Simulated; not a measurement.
Values are calculated unless marked as measured or tabulated.
Fractional charge and spin in the 6p shell of plutonium: the spin-up occupation runs from 2 to 3 and the spin-down occupation from 2 to 3; the fullest corner is Pu2+, [Hg] 5f(up 3, down 3) 6p(up 3, down 3). Code: a radial shooting solver on a logarithmic mesh with Libxc functionals. Model: scalar-relativistic Kohn-Sham, PBE, spin-polarised, spherical densities, finite nucleus; Fermi nuclear charge, rms radius of each element as measured or else 0.836 A^(1/3) + 0.57 fm. Energy (eV) above the fullest corner. The planes named below are the two flat planes that join the four corners, with an edge along up + down = one added electron.

down \ up,2,2.5,3
2,94.270,66.233,41.106
2.5,66.233,41.294,19.185
3,41.106,19.185,0.000

Corners above the fullest one (they belong to Pu3+ and the next ion): (up 3, down 2) 41.106 eV, (up 2, down 3) 41.106 eV, (up 2, down 2) 94.270 eV. With half an added electron in each spin the energy lies 0.188 eV from the planes, and with half an added electron in spin up alone -1.455 eV. The planes are only a guide here: the flat-plane condition holds for ground states with one frontier orbital, while this shell lies below other occupied shells, so the corners above the fullest one are inner-hole states and not the ground states of those ions.

Run times: 6 timed runs behind this took 0.43 to 0.44 s of wall time each (median 0.44 s), on one thread (processor not recorded).
